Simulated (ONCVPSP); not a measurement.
# Ranking ONCV potentials for polonium

All share these settings but for the change named:

- Element: Po
- Generator: ONCVPSP 4.0.1
- Type: optimised norm-conserving Vanderbilt (ONCV)
- Functional: PBE
- Relativity: fully relativistic
- Frozen core: [Xe] 4f14
- Valence charge: 16
- Reference configuration: 5d10 6s2 6p4
- Partial waves: 6s: rc 1.90 bohr, ncon 4, nbas 8, qcut 3.3 1/bohr, local; 6p: rc 2.40 bohr, ncon 3, nbas 6, qcut 3.2 1/bohr, 3 projectors, debl 3.9 Ha; 5d: rc 1.90 bohr, ncon 4, nbas 8, qcut 8.9 1/bohr, 3 projectors, debl 0.4 Ha
- Local potential: the s channel
- Core correction: Teter function, fcfact 3.75, rcfact 1.2

Open shells are filled in proportion to 2j + 1.

In the d channel the program set the typed energies aside and used -1.163, 0.250, 0.650 Ha (j = l + 1/2; the other j can differ).

Test errors are all-electron minus pseudo excitation energies from the reference, over 5d10 6s2 6p3; 5d10 6s2 6p2; 5d10 6s2 6p1; 5d9 6s2 6p5. None of these files shows a bound ghost.

The base gives 101.0 meV.

Of 7 variants that were run, those that failed, showed a ghost or another fault, or gave nearly equal values are left out.

A variant can come out equal or close to the base, since the largest error may sit in a test that the change hardly touches while other tests move.

Q: Rank these variants by their largest absolute test error, smallest first.
A. core correction Teter function, fcfact 3.75, rcfact 1.52
B. core correction Teter function, fcfact 3.75, rcfact 2
C. core correction Teter function, fcfact 3.75, rcfact 1.8
D. core correction Teter function, fcfact 3.75, rcfact 1.14

A: D (97.1 meV), A (123.8 meV), C (142.0 meV), B (345.6 meV).

Cost: 5 timed runs behind this needed 9.6 to 9.8 s of wall time each (median 9.7 s), on one thread (processor not recorded).
